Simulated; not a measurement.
Reactions of C2H6BClSi (`ClBC1C[SiH2]1`).

Gas-phase electronic energies from the program, PBE0-D4/def2-TZVP geometries. CCSD(T)/CBS adds triple-zeta CCSD(T) − MP2 to the extrapolated MP2 energy (def2 sets, frozen cores). This one scheme is used for every species, atoms too. Functionals use def2-TZVPP. Open shells (•) are unrestricted, without spin–orbit coupling. Spin–orbit coupling would lower the free atoms: a little for B, C, Cl, Si. For Se outer-core shells are correlated without core-valence functions, so the limit isn't a true one: a few kJ/mol of doubt a bond, and 10 to 20 or more in all where bonds break to atoms. Scalar relativity is left out up to krypton. Each species was taken in one conformer, which may not be the lowest.

```csv
reaction,B2PLYP (kJ/mol),ωB97X-V (kJ/mol),HF/CBS(def2) (kJ/mol),CCSD(T)/CBS(def2) (kJ/mol)
`ClBC1C[SiH2]1` + NH₃ → `NBCl` + `C1C[SiH2]1`,-84,-82,-99,-73
`ClBC1C[SiH2]1` → B• + 2 C• + Cl• + 6 H• + Si•,3998,4061,3064,4033
`ClBC1C[SiH2]1` + H₂Se → `[SeH]C1C[SiH2]1` + `BCl`,100,100,90,102
`ClBC1C[SiH2]1` + `C=C=CC` → `C=C=C(C)BCl` + `C1C[SiH2]1`,13,14,7,19
`ClBC1C[SiH2]1` + H₂ → `BC1C[SiH2]1` + HCl,72,74,63,73
`ClBC1C[SiH2]1` + H₂O → `OBCl` + `C1C[SiH2]1`,-94,-91,-111,-79
`ClBC1C[SiH2]1` + `N=C=O` → `O=C=NBCl` + `C1C[SiH2]1`,-56,-51,-74,-45
`ClBC1C[SiH2]1` + HCl → `ClC1C[SiH2]1` + `BCl`,125,124,109,131
`ClBC1C[SiH2]1` → `B[C@H]1C[Si@H]1Cl`,14,13,7,14
`ClBC1C[SiH2]1` + `[SiH3][SeH]` → `[SiH3][Se]BCl` + `C1C[SiH2]1`,-16,-13,-16,-15
```

Largest T1 diagnostic: 0.018, for `N=C=O`.

Wall-clock times of runs on species here (2 to 12 atoms): PBE0-D4/def2-TZVPP single point (20 runs), 0.05 to 4.2 s each; wB97X-V/def2-TZVPP single point (20 runs), 0.15 to 12 s each; CCSD(T)/def2-TZVPP single point (20 runs), 0.1 s to 7.6 min each; PBE0-D4/def2-TZVP vibrational analysis (17 runs), 0.15 s to 4 min each. They ran on 2 to 4 threads of various AMD EPYC, Arm Neoverse and Intel Xeon processors (where recorded). Some hosts were shared with other jobs. The program was a development build.
